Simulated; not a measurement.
Results of a calculation; reference values are marked as such.
Species: Rf2+. Configuration: [Xe] 4f14 5d10 5f14 6s1 6p6 7s2 7p1 (not the ground configuration). Level of theory: scalar-relativistic Kohn-Sham, LDA (Slater exchange, Perdew-Wang correlation), spin-polarised, spherical densities, point nucleus; open shells are filled with parallel spins first (spin-orbit coupling, left out, can overturn this in heavy ions) (a radial shooting solver on a logarithmic mesh with Libxc functionals).

Local quantities along the radius. ELF = 1/(1 + alpha^2) is the electron localisation function; alpha = (tau - tau_W)/tau_unif compares the Pauli kinetic energy density with that of the uniform gas (summed over spins). tau is taken from the large components.

r (bohr),ELF,alpha
0.0004819,1.000,0.01206
0.0006636,1.000,0.01429
0.0009139,1.000,0.01741
0.001259,1.000,0.02203
0.001719,0.999,0.02906
0.002368,0.998,0.04120
0.003261,0.996,0.06369
0.004491,0.988,0.1099
0.006184,0.955,0.2163
0.008516,0.814,0.4786
0.01163,0.495,1.011
0.01602,0.334,1.411
0.02206,0.513,0.9737
0.03039,0.735,0.6004
0.04185,0.674,0.6959
0.05763,0.372,1.300
0.07873,0.494,1.012
0.1084,0.697,0.6595
0.1493,0.392,1.244
0.2056,0.507,0.9857
0.2831,0.698,0.6579
0.3899,0.318,1.464
0.537,0.561,0.8850
0.7336,0.592,0.8298
1.01,0.446,1.113
1.391,0.445,1.117
1.916,0.224,1.862
2.639,0.300,1.526
3.634,0.642,0.7461
4.964,0.311,1.487
6.836,0.020,6.959
9.414,0.000,86.83

On this mesh the ELF has minima near r = 0.016, 0.068, 0.18, 0.39, 1.0, 2.2 bohr, which separate the shells, and maxima near 0.036 (0.75), 0.11 (0.70), 0.28 (0.70), 0.63 (0.65), 1.2 (0.45), 3.6 (0.64).

Self-consistent cycle (total energy in hartree, residual of the potential): 1: -38481.74576, 3e+01; 2: -38502.01195, 1e+01; 3: -38503.35029, 2e+00; 4: -38502.30202, 5e-01; 5: -38502.36739, 8e-02; 6: -38502.36686, 3e-02; 7: -38502.36819, 7e-03; 8: -38502.36820, 2e-03; 9: -38502.36821, 3e-04; 10: -38502.36822, 9e-05; 11: -38502.36822, 2e-05; 12: -38502.36822, 2e-07; 13: -38502.36822, 5e-08; 14: -38502.36822, 2e-08.

Time and hardware: the run behind this took 0.52 s of wall time on one thread (processor not recorded).
